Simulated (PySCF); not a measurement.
CH$_{3}$BO, charge -1, doublet, geometry from GFN2-xTB (a state made from the parent by changing its charge; the spin is typed, not shown lowest) (in this run its highest filled SCF level lies above zero, so its values depend strongly on the basis, on diffuse functions most of all); PySCF with B3LYP/STO-3G.

Here is a job for PySCF.
```python
from pyscf import gto, scf, dft

mol = gto.Mole()
mol.atom = '''
    B    -1.231683   -0.143552   -0.448305
    H    -1.756821   -0.547126    0.580141
    H    -1.614569    0.983356   -0.714177
    H    -1.477451   -0.891026   -1.381490
    O     1.108988    0.142075    0.677428
    C     0.355892    0.005992   -0.277062
'''
mol.basis = 'sto-3g'
mol.charge = -1
mol.spin = 1
mol.verbose = 4
mol.build()

mf = dft.UKS(mol)
mf.xc = 'b3lyp'
mf.grids.atom_grid = (99, 590)
mf.grids.prune = None
mf.kernel()
```

Output, abridged:

```
PySCF version 2.14.0

[INPUT] verbose = 4
[INPUT] num. atoms = 6
[INPUT] num. electrons = 23
[INPUT] charge = -1
[INPUT] spin (= nelec alpha-beta = 2S) = 1
[INPUT] symmetry False subgroup None
[INPUT] Mole.unit = angstrom
[INPUT] Symbol           X                Y                Z      unit          X                Y                Z       unit  Magmom
[INPUT]  1 B     -1.231683000000  -0.143552000000  -0.448305000000 AA   -2.327543542283  -0.271273964634  -0.847173670273 Bohr   0.0
[INPUT]  2 H     -1.756821000000  -0.547126000000   0.580141000000 AA   -3.319910539885  -1.033918295629   1.096307603631 Bohr   0.0
[INPUT]  3 H     -1.614569000000   0.983356000000  -0.714177000000 AA   -3.051093219213   1.858273522948  -1.349598934464 Bohr   0.0
[INPUT]  4 H     -1.477451000000  -0.891026000000  -1.381490000000 AA   -2.791977752465  -1.683795109867  -2.610637743825 Bohr   0.0
[INPUT]  5 O      1.108988000000   0.142075000000   0.677428000000 AA    2.095683595429   0.268482839148   1.280153389112 Bohr   0.0
[INPUT]  6 C      0.355892000000   0.005992000000  -0.277062000000 AA    0.672538409924   0.011323238938  -0.523571299524 Bohr   0.0

nuclear repulsion = 54.183376001655
number of shells = 12
number of NR pGTOs = 54
number of NR cGTOs = 18
basis = sto-3g
ecp = {}

******** <class 'pyscf.dft.uks.UKS'> ********
method = UKS
initial guess = minao
damping factor = 0
level_shift factor = 0
DIIS = <class 'pyscf.scf.diis.CDIIS'>
diis_start_cycle = 1
diis_space = 8
diis_damp = 0
SCF conv_tol = 1e-09
SCF conv_tol_grad = None
SCF max_cycles = 50
direct_scf = True
direct_scf_tol = 1e-13
number electrons alpha = 12  beta = 11
XC library pyscf.dft.libxc version 7.1.2
    S. Lehtola, C. Steigemann, M. J. T. Oliveira, and M. A. L. Marques,  SoftwareX 7, 1–5 (2018)
XC functionals = b3lyp
    P. J. Stephens, F. J. Devlin, C. F. Chabalowski, and M. J. Frisch,  J. Phys. Chem. 98, 11623 (1994)
radial grids:
    Treutler-Ahlrichs [JCP 102, 346 (1995); DOI:10.1063/1.469408] (M4) radial grids

becke partition: Becke, JCP 88, 2547 (1988); DOI:10.1063/1.454033
pruning grids: None
grids dens level: 3
symmetrized grids: False
atomic radii adjust function: <function treutler_atomic_radii_adjust>
User specified grid scheme (99, 590)
small_rho_cutoff = 0
Set gradient conv threshold to 3.16228e-05
tot grids = 350464
init E= -138.149662746966

cycle= 1 E= -137.952308385188  delta_E= 0.197  |g|= 0.322  |ddm|= 2.19
cycle= 2 E= -137.64804387199  delta_E= 0.304  |g|= 0.835  |ddm|= 1.11
cycle= 3 E= -138.020058812886  delta_E= -0.372  |g|= 0.0433  |ddm|= 0.766
cycle= 4 E= -138.021317791672  delta_E= -0.00126  |g|= 0.0128  |ddm|= 0.0721
cycle= 5 E= -138.021415747324  delta_E= -9.8e-05  |g|= 0.000717  |ddm|= 0.016
cycle= 6 E= -138.021416712993  delta_E= -9.66e-07  |g|= 0.000274  |ddm|= 0.00226
cycle= 7 E= -138.021416915977  delta_E= -2.03e-07  |g|= 0.000124  |ddm|= 0.001
cycle= 8 E= -138.021416979837  delta_E= -6.39e-08  |g|= 3.59e-05  |ddm|= 0.000749
cycle= 9 E= -138.021416985545  delta_E= -5.71e-09  |g|= 7.46e-06  |ddm|= 0.000259
cycle= 10 E= -138.021416985805  delta_E= -2.61e-10  |g|= 2.02e-06  |ddm|= 6.34e-05
Extra cycle  E= -138.021416985832  delta_E= -2.73e-11  |g|= 1.48e-06  |ddm|= 1.83e-05
converged SCF energy = -138.021416985832  <S^2> = 0.75056409  2S+1 = 2.000564
```
